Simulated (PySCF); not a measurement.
A GIAO shielding run with PySCF (density fitting, non-relativistic, gas phase) on SMILES [SiH3]c1cnncn1, C3H5N3Si:

```
$ OMP_NUM_THREADS=1 python probes_run.py task.json out

{"job": {"kind": "nmr", "xc": "PBE0", "basis": "6-311+G(2d,p)", "pop": true}, "charge": 0, "multiplicity": 1}
Si     1.626473     0.629330    -0.076596
C     -0.267643     0.811491    -0.023574
C     -0.920431     2.055616     0.015665
N     -2.242141     2.159869     0.054265
N     -2.962568     1.058326     0.054894
C     -2.328718    -0.109549     0.015759
N     -1.010275    -0.296457    -0.023474
H      1.967264    -0.817192    -0.111480
H      2.208233     1.285626     1.132365
H      2.144559     1.328457    -1.290615
H     -0.368028     3.001300     0.016810
H     -2.968212    -0.999078     0.016970
```

Hardware: 1 thread of an Arm Neoverse V2, shared host. The job also computes population analyses, field gradients, ring-centre shieldings.

Problem. How large is the calculation?

Solution. 58 electrons, 227 basis functions and 757 auxiliary functions.

Problem. How long does it take, and how much memory does it need?

Solution. 29 s of wall time, with 14 SCF cycles and 6 response iterations; peak memory 1 GiB. Times on a shared host scatter by some tens of per cent.

Problem. And these other runs on the same molecule and hardware: GIAO shielding at B97-2/pcSseg-1; GIAO shielding at BP86/pcSseg-1; GIAO shielding at CAM-B3LYP/pcSseg-1; GIAO shielding at HF/pcSseg-1; GIAO shielding at KT2/pcSseg-1; GIAO shielding at KT3/pcSseg-1?

Solution. B97-2/pcSseg-1: 151 functions, 13 s; BP86/pcSseg-1: 151 functions, 18 s; CAM-B3LYP/pcSseg-1: 151 functions, 18 s; HF/pcSseg-1: 151 functions, 6.7 s; KT2/pcSseg-1: 151 functions, 18 s; KT3/pcSseg-1: 151 functions, 18 s.
